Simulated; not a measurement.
**Molecular dynamics of CH₅F₂NSi**

Input file:

```yaml
crystal:
  periodic: [false, false, false]
  atoms:
    - { symbol: Si, position_ang: [-0.9082, 0.003, -1.7546] }
    - { symbol: F, position_ang: [0.1003, -0.8888, -2.6277] }
    - { symbol: F, position_ang: [-1.6979, -1.2037, -1.0542] }
    - { symbol: H, position_ang: [-0.1346, 0.9512, -0.7807] }
    - { symbol: "N", position_ang: [0.5861, 0.0945, -0.0429] }
    - { symbol: C, position_ang: [0.2062, 0.1754, 1.3397] }
    - { symbol: H, position_ang: [1.5538, 0.3416, -0.2048] }
    - { symbol: H, position_ang: [-0.8515, -0.0713, 1.4199] }
    - { symbol: H, position_ang: [0.7707, -0.5638, 1.9134] }
    - { symbol: H, position_ang: [0.375, 1.1618, 1.7919] }
magnetization:
  spin_polarized: true
basis:
  gaussian: { orbitals: "6-31G" }
hamiltonian:
  xc: b3lyp
  dispersion: d4
md:
  timestep: 0.5
  n_steps: 150
  ensemble: nve
  temperature: 300.0
  initial_velocities: maxwell_boltzmann
  seed: 567003
```

Command:

```bash
$ dft run input.yaml --threads 1 --pin off --max-ram 2048MiB --backend cpu --events-out ev --progress --plain --runs-dir out
```

It starts from a rough guess of a transition structure, not a stationary point.

Output, in part (step lines, the closing report, with atoms numbered from 0):

```
md step     0: t =     0.00 fs  T =   300.0 K  F+E_penalty+E_count = -15917.40636401 eV  E_kin = 0.310224 eV  conserved = -15917.09614001 eV  (29 SCF iters)
[... lines left out ...]
Total energy: -15918.32354594 eV, -584.9876004862 hartree
Atom 0 at    -1.190459     0.004006    -2.074650 Å, force     1.797177    -2.207002     2.005180 eV/Å
Atom 1 at     0.359173    -0.787757    -2.404595 Å, force    -1.456859     0.299413    -1.062252 eV/Å
Atom 2 at    -1.697800    -1.096674    -0.737801 Å, force    -0.090416     0.960052    -1.512855 eV/Å
Atom 3 at     0.765507     1.171686    -0.357020 Å, force     0.235447    -2.714417     0.798053 eV/Å
Atom 4 at     0.744426     0.098309    -0.059587 Å, force     2.915655     3.074101    -2.416007 eV/Å
Atom 5 at     0.175024    -0.070994     1.234321 Å, force     1.387616     1.299932     2.445003 eV/Å
Atom 6 at     1.804475    -0.212886    -0.039238 Å, force    -2.877211     0.567964    -0.882142 eV/Å
Atom 7 at    -0.684807    -0.704411     1.311787 Å, force    -0.443020    -0.501361    -0.314509 eV/Å
Atom 8 at     1.036468    -0.447049     1.835942 Å, force    -1.128111    -0.117168     0.541816 eV/Å
Atom 9 at    -0.053527     0.945568     1.624674 Å, force    -0.340278    -0.661514     0.397714 eV/Å
Dipole moment:     0.169168     0.635757     0.168922 e Å
```

The steps, from the saved trajectory:

```json
{"time (fs)": "0.0", "T (K)": "300", "potential energy less start (eV)": "0.000", "conserved less start (meV/atom)": "0.00"}
{"time (fs)": "2.5", "T (K)": "786", "potential energy less start (eV)": "-0.502", "conserved less start (meV/atom)": "0.02"}
{"time (fs)": "5.0", "T (K)": "1488", "potential energy less start (eV)": "-1.237", "conserved less start (meV/atom)": "-0.87"}
{"time (fs)": "7.5", "T (K)": "1644", "potential energy less start (eV)": "-1.397", "conserved less start (meV/atom)": "-0.71"}
{"time (fs)": "10.0", "T (K)": "1591", "potential energy less start (eV)": "-1.336", "conserved less start (meV/atom)": "-0.10"}
{"time (fs)": "12.5", "T (K)": "1797", "potential energy less start (eV)": "-1.548", "conserved less start (meV/atom)": "0.00"}
{"time (fs)": "15.0", "T (K)": "2614", "potential energy less start (eV)": "-2.403", "conserved less start (meV/atom)": "-1.01"}
{"time (fs)": "17.5", "T (K)": "2294", "potential energy less start (eV)": "-2.063", "conserved less start (meV/atom)": "-0.07"}
{"time (fs)": "20.0", "T (K)": "1868", "potential energy less start (eV)": "-1.624", "conserved less start (meV/atom)": "-0.27"}
{"time (fs)": "22.5", "T (K)": "1173", "potential energy less start (eV)": "-0.902", "conserved less start (meV/atom)": "0.07"}
{"time (fs)": "25.0", "T (K)": "1346", "potential energy less start (eV)": "-1.090", "conserved less start (meV/atom)": "-0.86"}
{"time (fs)": "27.5", "T (K)": "875", "potential energy less start (eV)": "-0.593", "conserved less start (meV/atom)": "0.21"}
{"time (fs)": "30.0", "T (K)": "896", "potential energy less start (eV)": "-0.619", "conserved less start (meV/atom)": "-0.21"}
{"time (fs)": "32.5", "T (K)": "729", "potential energy less start (eV)": "-0.444", "conserved less start (meV/atom)": "-0.03"}
{"time (fs)": "35.0", "T (K)": "1291", "potential energy less start (eV)": "-1.032", "conserved less start (meV/atom)": "-0.74"}
{"time (fs)": "37.5", "T (K)": "1246", "potential energy less start (eV)": "-0.974", "conserved less start (meV/atom)": "0.49"}
{"time (fs)": "40.0", "T (K)": "1932", "potential energy less start (eV)": "-1.693", "conserved less start (meV/atom)": "-0.51"}
{"time (fs)": "42.5", "T (K)": "1844", "potential energy less start (eV)": "-1.598", "conserved less start (meV/atom)": "-0.10"}
{"time (fs)": "45.0", "T (K)": "2376", "potential energy less start (eV)": "-2.149", "conserved less start (meV/atom)": "-0.25"}
{"time (fs)": "47.5", "T (K)": "2546", "potential energy less start (eV)": "-2.326", "conserved less start (meV/atom)": "-0.34"}
{"time (fs)": "50.0", "T (K)": "2155", "potential energy less start (eV)": "-1.925", "conserved less start (meV/atom)": "-0.70"}
{"time (fs)": "52.5", "T (K)": "1292", "potential energy less start (eV)": "-1.027", "conserved less start (meV/atom)": "-0.06"}
{"time (fs)": "55.0", "T (K)": "1117", "potential energy less start (eV)": "-0.847", "conserved less start (meV/atom)": "-0.18"}
{"time (fs)": "57.5", "T (K)": "934", "potential energy less start (eV)": "-0.656", "conserved less start (meV/atom)": "-0.03"}
{"time (fs)": "60.0", "T (K)": "1122", "potential energy less start (eV)": "-0.856", "conserved less start (meV/atom)": "-0.61"}
{"time (fs)": "62.5", "T (K)": "935", "potential energy less start (eV)": "-0.658", "conserved less start (meV/atom)": "-0.12"}
{"time (fs)": "65.0", "T (K)": "1087", "potential energy less start (eV)": "-0.816", "conserved less start (meV/atom)": "-0.24"}
{"time (fs)": "67.5", "T (K)": "959", "potential energy less start (eV)": "-0.684", "conserved less start (meV/atom)": "-0.25"}
{"time (fs)": "70.0", "T (K)": "965", "potential energy less start (eV)": "-0.695", "conserved less start (meV/atom)": "-0.66"}
{"time (fs)": "72.5", "T (K)": "755", "potential energy less start (eV)": "-0.470", "conserved less start (meV/atom)": "-0.01"}
{"time (fs)": "75.0", "T (K)": "1185", "potential energy less start (eV)": "-0.917", "conserved less start (meV/atom)": "-0.22"}
```

All steps were run. The conserved energy stayed within 1.1 meV per atom of its start (net change -0.22 meV per atom), so the integration is sound. The system heated up, since it started high on the potential surface and ran downhill. A run of 0.075 ps of so small a system gives no equilibrium averages. The orbitals stay closed-shell, which can raise the energy where a bond breaks towards radicals; this wasn't checked here. Limits of this set-up: no polarisation functions.

The step under study would form Si1–H4, Si1–N5 and break H4–N5. These pairs go: Si1–H4 1.56 → 2.85 Å, Si1–N5 2.27 → 2.80 Å, H4–N5 1.34 → 1.11 Å. In the last frame they stand as before the step (other bonds may differ from the relaxed reactants and products). It ends as CH5N + F2Si. Pairs count as bonded within 1.25 times the sum of covalent radii (0.12 Å more for H–H).

Last frame:

```xyz
10
Properties=species:S:1:pos:R:3
Si -1.190 0.004 -2.075
F 0.359 -0.788 -2.405
F -1.698 -1.097 -0.738
H 0.765 1.172 -0.357
N 0.744 0.098 -0.060
C 0.175 -0.071 1.234
H 1.804 -0.213 -0.039
H -0.685 -0.704 1.312
H 1.036 -0.447 1.836
H -0.053 0.946 1.625
```

Time of the run: 10 min on 1 thread of Arm Neoverse V2 (shared host), peak memory 0.18 GiB.
